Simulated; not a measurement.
Results of a calculation; reference values are marked as such.
Ra LXXIV, configuration [Ne] 3s2 3p3 (the NIST ground configuration). Level of theory: non-relativistic Kohn-Sham, TPSS, spin-polarised, spherical densities, point nucleus; open shells are filled with parallel spins first (spin-orbit coupling, left out, can overturn this in heavy ions); meta-GGA in the generalised Kohn-Sham scheme; relativity is left out, which matters for an element this heavy (a radial shooting solver on a logarithmic mesh with Libxc functionals).

Radial electron density D(r) = 4 pi r^2 rho(r):

```
   r/bohr * D(r) (the largest magnitude, 138, reaches the edge; | marks zero)
0.0008769 | *
0.0009808 | *
 0.001088 | *
 0.001217 |  *
 0.001362 |   *
 0.001511 |   *
  0.00169 |    *
 0.001875 |     *
 0.002097 |      *
 0.002327 |        *
 0.002603 |          *
 0.002911 |           *
  0.00323 |              *
 0.003613 |                *
 0.004009 |                   *
 0.004485 |                     *
 0.004976 |                        *
 0.005566 |                            *
 0.006225 |                               *
 0.006908 |                                  *
 0.007726 |                                     *
 0.008573 |                                       *
 0.009589 |                                          *
  0.01064 |                                           *
   0.0119 |                                            *
  0.01331 |                                            *
  0.01477 |                                           *
  0.01652 |                                          *
  0.01833 |                                        *
   0.0205 |                                       *
  0.02275 |                                      *
  0.02545 |                                       *
  0.02846 |                                        *
  0.03158 |                                           *
  0.03533 |                                              *
   0.0392 |                                                  *
  0.04384 |                                                     *
  0.04865 |                                                      *
  0.05441 |                                                     *
  0.06086 |                                                *
  0.06753 |                                          *
  0.07554 |                                  *
  0.08382 |                           *
  0.09375 |                     *
    0.104 |                 *
   0.1164 |                *
   0.1301 |                *
   0.1444 |                 *
   0.1615 |               *
   0.1792 |             *
   0.2005 |         *
   0.2224 |      *
   0.2488 |   *
   0.2783 | *
   0.3088 |*
   0.3454 *
   0.3832 *
   0.4286 *
   0.4756 *
    0.532 *
```

D(r) has 3 maxima, at r = 0.0125, 0.0486, 0.141 bohr, and minima at 0.0235, 0.119 bohr, inside which lie 2.02, 10.66 electrons.

Timing: the run behind this took 0.08 s of wall time on one thread (processor not recorded).
